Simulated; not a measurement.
The gradient vanishes at this geometry of SnCl2 (point group C2v).

```xyz
3

Sn     0.0466    -0.1340     1.0199
Cl     1.4084     1.1934    -0.4276
Cl    -1.4551    -1.0594    -0.5924
```
Charge 0, spin multiplicity 1.

Question: Is this stationary point a minimum or a saddle point for PBE/def2-TZVP with def2 ECPs, restricted as run? Give the evidence from the Hessian.

Answer: Minimum. Modes (cm⁻¹): 111, 325, 340.
